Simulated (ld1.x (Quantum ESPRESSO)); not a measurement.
# Building the TM potential for arsenic (PBE, scalar-relativistic).

ld1.x (Quantum ESPRESSO) 7.5 was run on this input:

```
&input
   title='As', zed=33., rel=1, dft='PBE', iswitch=3,
   config='[Ar] 3d10 4s2 4p2 4f-2',
   nld=4, rlderiv=1.75, eminld=-6.0, emaxld=5.0, deld=0.02
 /
 &inputp
   pseudotype=2, tm=.true., lloc=-2, rcloc=1.50,
   nlcc=.true., new_core_ps=.true., rcore=1.00,
   file_pseudopw='As.UPF', file_wfcaegen='ae.wfc', file_wfcncgen='nc.wfc', file_beta='beta', file_chi='chi'
 /
4
4S  1  0   2.00   0.00  1.30  1.30  0.0
4P  2  1   2.00   0.00  1.60  1.60  0.0
3D  3  2  10.00   0.00  1.05  1.05  0.0
4F  4  3  -2.00   0.05  1.40  1.40  0.0
 &test
   configts(1)='3d10 4s2 4p2'
 /
```

Command:

```bash
ld1.x < As.in > As.out
```

Output (shortened: banner, matrices, multipoles, cross overlaps and the repeated all-electron block are left out):

```
Program LD1 v.7.5
     --------------------------- All-electron run ----------------------------

     As
     scalar relativistic calculation

     atomic number is 33.00
     dft =PBE   lsd =0 sic =0 latt =0  beta=0.20 tr2=1.0E-14
     Exchange-correlation= PBE
                           (   1   4   3   4   0   0   0)
     mesh =1209 r(mesh) =  99.83237 a.u. xmin = -7.00 dx = 0.01250
     1 Ry =  13.60569312 eV, c = 137.03599908

     n l     nl                  e(Ry)          e(Ha)          e(eV)
     1 0     1S 1( 2.00)      -862.0959      -431.0479    -11729.4121
     2 0     2S 1( 2.00)      -109.9955       -54.9977     -1496.5648
     2 1     2P 1( 6.00)       -96.5381       -48.2690     -1313.4676
     3 0     3S 1( 2.00)       -14.7055        -7.3527      -200.0783
     3 1     3P 1( 6.00)       -10.5433        -5.2717      -143.4494
     3 2     3D 1(10.00)        -3.7043        -1.8521       -50.3991
     4 0     4S 1( 2.00)        -1.7166        -0.8583       -23.3551
     4 1     4P 1( 2.00)        -0.9804        -0.4902       -13.3395

     final scf error:  8.2E-15 reached in  36 iterations

     Etot =   -4520.944389 Ry,   -2260.472195 Ha,  -61510.581986 eV

     Ekin =    4608.048534 Ry,    2304.024267 Ha,   62695.694245 eV
     Encl =  -10874.869791 Ry,   -5437.434895 Ha, -147960.141122 eV
     Eh   =    1912.576711 Ry,     956.288355 Ha,   26021.931798 eV
     Exc  =    -166.699843 Ry,     -83.349921 Ha,   -2268.066907 eV

     normalization and overlap integrals

     s(1S/1S) =  1.000000  <r> =   0.0455  <r2> =    0.0028  r(max) =   0.0296
     s(2S/2S) =  1.000000  <r> =   0.2028  <r2> =    0.0485  r(max) =   0.1701
     s(2P/2P) =  1.000000  <r> =   0.1772  <r2> =    0.0385  r(max) =   0.1358
     s(3S/3S) =  1.000000  <r> =   0.5982  <r2> =    0.4125  r(max) =   0.5239
     s(3P/3P) =  1.000000  <r> =   0.6171  <r2> =    0.4475  r(max) =   0.5239
     s(3D/3D) =  1.000000  <r> =   0.6773  <r2> =    0.5797  r(max) =   0.4740
     s(4S/4S) =  1.000000  <r> =   1.8749  <r2> =    4.0210  r(max) =   1.5936
     s(4P/4P) =  1.000000  <r> =   2.3132  <r2> =    6.2065  r(max) =   1.8984

     ------------------------ End of All-electron run ------------------------

     --------------------- Generating NC pseudopotential ---------------------

      Generating local potential from pseudized AE potential:
      Matching radius rcloc =   1.5000
      Enforcing V''(0)=0 (lloc=-2)

      Local pseudo, rcloc= 1.497 Estimated cut-off energy=    14.07 Ry

      Computing core charge for nlcc:

       r > 1.00 : true rho core
      Core charge pseudized with two Bessel functions
      Integrated core pseudo-charge :   7.82

      Wfc   4S  rcut= 1.289  Using Troullier-Martins method

      Wfc   4P  rcut= 1.614  Using Troullier-Martins method

      Wfc   3D  rcut= 1.055  Using Troullier-Martins method

      Wfc   4F  rcut= 1.389  Using Troullier-Martins method

     ------------------- End of pseudopotential generation -------------------

     Computing logarithmic derivative in   1.75026
     Computing logarithmic derivative in   1.75026
     Computing the partial wave expansion
     R is outside the sphere for l=    0 j= 0.00
     R is outside the sphere for l=    1 j= 0.00
     R is outside the sphere for l=    2 j= 0.00
     R is outside the sphere for l=    3 j= 0.00

     ---------------------- Testing the pseudopotential ----------------------

     As
     scalar relativistic calculation

     atomic number is 33.00   valence charge is 15.00
     dft =PBE   lsd =0 sic =0 latt =0  beta=0.20 tr2=1.0E-14
     mesh =1209 r(mesh) =  99.83237 xmin = -7.00 dx = 0.01250

     n l     nl             e AE (Ry)        e PS (Ry)    De AE-PS (Ry)
     3 2     3D   1(10.00)       -3.70427       -3.70429        0.00003
     1 0     4S   1( 2.00)       -1.71657       -1.71657       -0.00000
     2 1     4P   1( 2.00)       -0.98044       -0.98043       -0.00000

     eps = 3.1E-15  iter =  7

     Etot =   -4520.944389 Ry,   -2260.472195 Ha,  -61510.581986 eV
     Etotps =  -237.201222 Ry,    -118.600611 Ha,   -3227.287032 eV

     Ekin =     271.923791 Ry,     135.961895 Ha,    3699.711649 eV
     Encl =    -409.734558 Ry,    -204.867279 Ha,   -5574.722652 eV
     Ehrt =     181.399232 Ry,      90.699616 Ha,    2468.062278 eV
     Ecxc =     -51.218348 Ry,     -25.609174 Ha,    -696.861127 eV
     (Ecc =     -17.641950 Ry,      -8.820975 Ha,    -240.030956 eV)
     Epseu=    -229.571338 Ry,    -114.785669 Ha,   -3123.477181 eV

     ---------------------- End of pseudopotential test ----------------------
```

Generation and configuration tests took about 2 s on one core of a shared server CPU.

Transferability test of the new file with ld1.x, input:

```
&input
   title='As', zed=33., rel=1, dft='PBE', iswitch=2,
   config='[Ar] 3d10 4s2 4p2 4f-2'
 /
 &test
   file_pseudo='As.UPF', nconf=8,
   configts(1)='3d10 4s2 4p2',
   configts(2)='3d10 4s2 4p3',
   configts(3)='3d10 4s2 4p1',
   configts(4)='3d10 4s2 4p0',
   configts(5)='3d10 4s1 4p0',
   configts(6)='3d9 4s2 4p4',
   configts(7)='3d10 4s2 4p2.5',
   configts(8)='3d10 4s0 4p5'
 /
```

```bash
ld1.x < As.test.in > As.test.out
```

Pseudopotential blocks of its output, shortened (energy terms left out; the distinct warnings before each block abridged to one line each):

```
     ---------------------- Testing the pseudopotential ----------------------

     n l     nl             e AE (Ry)        e PS (Ry)    De AE-PS (Ry)
     3 2     3D   1(10.00)       -3.70427       -3.70429        0.00003
     1 0     4S   1( 2.00)       -1.71657       -1.71657       -0.00000
     2 1     4P   1( 2.00)       -0.98044       -0.98043       -0.00000

     eps = 6.2E-15  iter =  8

     Etot =   -4520.944389 Ry,   -2260.472195 Ha,  -61510.581986 eV
     Etotps =  -237.201219 Ry,    -118.600609 Ha,   -3227.286988 eV

     ---------------------- End of pseudopotential test ----------------------

          ---------------------- Testing the pseudopotential ----------------------

     n l     nl             e AE (Ry)        e PS (Ry)    De AE-PS (Ry)
     3 2     3D   1(10.00)       -2.98741       -2.99420        0.00679  !
     1 0     4S   1( 2.00)       -1.06528       -1.06582        0.00054
     2 1     4P   1( 3.00)       -0.38182       -0.38207        0.00025

     eps = 4.8E-15  iter =  9

     Etot =   -4521.616832 Ry,   -2260.808416 Ha,  -61519.731037 eV
     Etotps =  -237.873915 Ry,    -118.936958 Ha,   -3236.439495 eV
     dEtot_ae =      -0.672443 Ry
     dEtot_ps =      -0.672697 Ry,   Delta E=       0.000254 Ry

     ---------------------- End of pseudopotential test ----------------------

          BEWARE! Errors in PS-KS equations
     ---------------------- Testing the pseudopotential ----------------------

     n l     nl             e AE (Ry)        e PS (Ry)    De AE-PS (Ry)
     3 2     3D   1(10.00)       -4.55237       -4.54110       -0.01127  !
     1 0     4S   1( 2.00)       -2.45831       -2.45749       -0.00081
     2 1     4P   1( 1.00)       -1.66610       -1.66567       -0.00043

     eps = 3.4E-15  iter = 11

     Etot =   -4519.627442 Ry,   -2259.813721 Ha,  -61492.664003 eV
     Etotps =  -235.884306 Ry,    -117.942153 Ha,   -3209.369485 eV
     dEtot_ae =       1.316947 Ry
     dEtot_ps =       1.316912 Ry,   Delta E=       0.000035 Ry

     ---------------------- End of pseudopotential test ----------------------

          Warning: n=3, l=2 expected 0 nodes, found 1
     ---------------------- Testing the pseudopotential ----------------------

     n l     nl             e AE (Ry)        e PS (Ry)    De AE-PS (Ry)
     3 2     3D   1(10.00)       -5.50623       -5.48011       -0.02612  !
     1 0     4S   1( 2.00)       -3.26556       -3.26446       -0.00110
     2 1     4P   1( 0.00)       -2.41608       -2.41578       -0.00029

     eps = 6.4E-16  iter =  9

     Etot =   -4517.591313 Ry,   -2258.795657 Ha,  -61464.961066 eV
     Etotps =  -233.848349 Ry,    -116.924174 Ha,   -3181.668872 eV
     dEtot_ae =       3.353076 Ry
     dEtot_ps =       3.352870 Ry,   Delta E=       0.000206 Ry

     ---------------------- End of pseudopotential test ----------------------

          ---------------------- Testing the pseudopotential ----------------------

     n l     nl             e AE (Ry)        e PS (Ry)    De AE-PS (Ry)
     3 2     3D   1(10.00)       -6.65894       -6.62603       -0.03291  !
     1 0     4S   1( 1.00)       -4.18762       -4.18887        0.00126
     2 1     4P   1( 0.00)       -3.27438       -3.27621        0.00183

     eps = 3.5E-15  iter =  7

     Etot =   -4513.868824 Ry,   -2256.934412 Ha,  -61414.314022 eV
     Etotps =  -230.125741 Ry,    -115.062870 Ha,   -3131.020208 eV
     dEtot_ae =       7.075565 Ry
     dEtot_ps =       7.075478 Ry,   Delta E=       0.000087 Ry

     ---------------------- End of pseudopotential test ----------------------

          ---------------------- Testing the pseudopotential ----------------------

     n l     nl             e AE (Ry)        e PS (Ry)    De AE-PS (Ry)
     3 2     3D   1( 9.00)       -3.77219       -3.86287        0.09068  !
     1 0     4S   1( 2.00)       -1.23125       -1.23293        0.00168
     2 1     4P   1( 4.00)       -0.47511       -0.46936       -0.00575  !

     eps = 6.7E-15  iter = 18

     Etot =   -4518.669653 Ry,   -2259.334826 Ha,  -61479.632622 eV
     Etotps =  -234.873802 Ry,    -117.436901 Ha,   -3195.620873 eV
     dEtot_ae =       2.274736 Ry
     dEtot_ps =       2.327417 Ry,   Delta E=      -0.052680 Ry

     ---------------------- End of pseudopotential test ----------------------

          BEWARE! Errors in PS-KS equations
     ---------------------- Testing the pseudopotential ----------------------

     n l     nl             e AE (Ry)        e PS (Ry)    De AE-PS (Ry)
     3 2     3D   1(10.00)       -3.32709       -3.33110        0.00401
     1 0     4S   1( 2.00)       -1.37738       -1.37771        0.00033
     2 1     4P   1( 2.50)       -0.66826       -0.66843        0.00017

     eps = 5.7E-15  iter =  8

     Etot =   -4521.355539 Ry,   -2260.677769 Ha,  -61516.175960 eV
     Etotps =  -237.612469 Ry,    -118.806235 Ha,   -3232.882339 eV
     dEtot_ae =      -0.411149 Ry
     dEtot_ps =      -0.411251 Ry,   Delta E=       0.000101 Ry

     ---------------------- End of pseudopotential test ----------------------

          ---------------------- Testing the pseudopotential ----------------------

     n l     nl             e AE (Ry)        e PS (Ry)    De AE-PS (Ry)
     3 2     3D   1(10.00)       -3.22368       -3.23860        0.01493  !
     1 0     4S   1( 0.00)       -1.18898       -1.18952        0.00053
     2 1     4P   1( 5.00)       -0.47285       -0.47269       -0.00015

     eps = 8.3E-15  iter =  9

     Etot =   -4520.216237 Ry,   -2260.108119 Ha,  -61500.674977 eV
     Etotps =  -236.472316 Ry,    -118.236158 Ha,   -3217.369764 eV
     dEtot_ae =       0.728152 Ry
     dEtot_ps =       0.728903 Ry,   Delta E=      -0.000751 Ry

     ---------------------- End of pseudopotential test ----------------------
```
